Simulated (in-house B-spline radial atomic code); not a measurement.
**Response and correlation of Ra LXXXIII (Ra82+)**

Closed shell [He] 2s2 (2p1/2)2. Computed with a B-spline radial code for spherical atoms: Dirac-Hartree-Fock, relativistic RPA (time-dependent Dirac-Hartree-Fock) for the response and second-order many-body perturbation theory for correlation, no-pair Dirac-Coulomb Hamiltonian, finite nucleus.

The shells are closed in jj coupling only; the real ground state mixes other jj configurations.

Command:
```bash
python run_mb.py task.json out
```
Settings (nuclear radius in fm, box in bohr, cutoff in hartree; a minus after a letter marks j = l - 1/2):
```
basis_form          2
Z                   88
core_configuration  [He] 2s2 2p-2
rms_radius          5.7211
mass_number         226
speed_of_light      137.036
box_radius          1.312
lmax                7
intervals           53
virtual_cutoff      193600.0
```

Cost of the run: 0.5 s on 1 thread of Intel(R) Xeon(R) Platinum 8259CL CPU @ 2.50GHz, with other jobs on the host.

```tsv
multipole (bohr³, bohr⁵, bohr⁷)	uncoupled	coupled RPA
dipole	2.4259e-05	2.5169e-05
quadrupole	6.9953e-08	7.3301e-08
octupole	3.0564e-10	?
```

Task: What is the coupled octupole polarisability?

Result: 3.0883e-10 atomic units, +1 % against the uncoupled value.

Task: Which subshells carry the dipole polarisability?

Result: 2s1/2 86.1 %, 2p1/2 13.7 %, 1s1/2 0.2 %.

Task: What does the dipole shielding factor come to?

Result: The dipole shielding factor is 0.068, against the exact N/Z = 6/88 = 0.068 of the non-relativistic theorem.

Dipole polarisability at imaginary frequency:

```json
{"u (Eh)": "0", "α(iu) (bohr³)": "2.517e-05"}
{"u (Eh)": "37.8", "α(iu) (bohr³)": "2.38e-05"}
{"u (Eh)": "113", "α(iu) (bohr³)": "1.723e-05"}
{"u (Eh)": "227", "α(iu) (bohr³)": "1.04e-05"}
{"u (Eh)": "378", "α(iu) (bohr³)": "6.671e-06"}
{"u (Eh)": "756", "α(iu) (bohr³)": "3.301e-06"}
{"u (Eh)": "1510", "α(iu) (bohr³)": "1.292e-06"}
{"u (Eh)": "3780", "α(iu) (bohr³)": "2.849e-07"}
```

Task: What dispersion coefficients follow for two such ions (the dispersion part alone)?

Result: C6 = (3/π)∫α(iu)²du = 9.522e-08 hartree·bohr⁶ and C8 = 1.851e-09 hartree·bohr⁸.

Lowest J = 1 odd-parity excitations:

```csv
energy (eV),oscillator strength,leading channel,weight
3771.4,0.375,2s1/2 → p3/2,1.0
15901,0.0309,2p1/2 → s1/2,0.999
16403,0.288,2s1/2 → p1/2,0.999
17117,1.02,2p1/2 → d3/2,0.999
17390,0.244,2s1/2 → p3/2,0.999
21357,0.00725,2p1/2 → s1/2,1.0
21780,0.0843,2s1/2 → p1/2,0.989
21856,0.202,2p1/2 → d3/2,0.99
```

Second-order correlation energy by the highest angular momentum of the excited pair (hartree): s -0.02919, p -0.1571, d -0.07665, f -0.01463, g -0.004289, h -0.001707, i -0.0008026, k -0.0004304.

Task: What is the second-order correlation energy at the partial-wave limit?

Result: The listed waves sum to -0.28482 hartree; extrapolating the increments as (l + 1/2)⁻⁴ gives -0.2857 hartree, -1.3 eV per electron.
